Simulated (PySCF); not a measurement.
Excited states between 380 and 750 nm. Vertical TDDFT excitations of isolated species (PySCF; the level stands beside each; core orbitals frozen in the response), one conformer each, no solvent.

1. `CC(=S)CC(Cl)Cl`
2. `CC(=O)C1=CC=PC=C1`
3. `FC1CPC1`
4. `Cc1cpccc1C=O`
5. `CC1(C#N)C(=O)C=CC1=O`
6. `C=C(C#N)S(C)(=O)=O`
7. `CC(=O)c1ccccp1`

**Question.** For which of them does the calculation put a singlet between 380 and 750 nm?

**Answer.** 1 and 5.

1. (B3LYP/def2-SVPD on a GFN2-xTB geometry) 502 nm (f 0.000); 240 nm (f 0.010); 239 nm (f 0.053); 231 nm (f 0.011); 223 nm (f 0.085). S1 lies in the visible range (380 to 750 nm), at 502 nm, dark in the vertical dipole picture (f under 0.0005); light of that wavelength is blue-green to green, and its complementary colour is red to purple; a Tamm–Dancoff triplet lies at 612 nm, without intensity as long as spin–orbit coupling is left out.
2. (B3LYP/def2-SVPD on a GFN2-xTB geometry) 358 nm (f 0.000); 282 nm (f 0.011); 276 nm (f 0.039); 272 nm (f 0.279); 239 nm (f 0.000). No computed singlet lies in the visible range (380 to 750 nm); the lowest, at 358 nm, stands 0.20 eV above its violet end (3.26 eV); a Tamm–Dancoff triplet lies at 426 nm, without intensity as long as spin–orbit coupling is left out.
3. (CAM-B3LYP/def2-SVPD on a GFN2-xTB geometry) 199 nm (f 0.057); 188 nm (f 0.048); 171 nm (f 0.123); 159 nm (f 0.000); 152 nm (f 0.022).
4. (PBE0/def2-SVPD on a GFN2-xTB geometry) 368 nm (f 0.000); 289 nm (f 0.011); 287 nm (f 0.049); 275 nm (f 0.270); 226 nm (f 0.000). No computed singlet lies in the visible range (380 to 750 nm); the lowest, at 368 nm, stands 0.10 eV above its violet end (3.26 eV); a Tamm–Dancoff triplet lies at 451 nm, without intensity as long as spin–orbit coupling is left out.
5. (PBE0/def2-SVPD on a GFN2-xTB geometry) 409 nm (f 0.001); 331 nm (f 0.000); 245 nm (f 0.000); 224 nm (f 0.007); 219 nm (f 0.000). S1 lies in the visible range (380 to 750 nm), at 409 nm, f = 0.0007; light of that wavelength is violet, and its complementary colour is yellow-green; a Tamm–Dancoff triplet lies at 473 nm, without intensity as long as spin–orbit coupling is left out.
6. (PBE0/def2-SVPD on a GFN2-xTB geometry) 241 nm (f 0.001); 222 nm (f 0.013); 204 nm (f 0.072); 196 nm (f 0.138); 195 nm (f 0.008).
7. (wB97X-D/def2-SVPD on a GFN2-xTB geometry) 331 nm (f 0.000); 275 nm (f 0.042); 267 nm (f 0.010); 252 nm (f 0.088); 226 nm (f 0.003).

Wall time of the runs: TDDFT CAM-B3LYP/def2-SVPD (11 atoms), 18 s; TDDFT B3LYP/def2-SVPD (2 runs, 13 to 16 atoms), 30 to 58 s each; TDDFT PBE0/def2-SVPD (3 runs, 13 to 16 atoms), 35 to 57 s each; TDDFT wB97X-D/def2-SVPD (16 atoms), 2.3 min. They ran on one thread of various AMD EPYC, Arm Neoverse and Intel Xeon processors (where recorded). The times give a sense of scale, and aren't a controlled comparison. Some hosts were shared with other jobs.
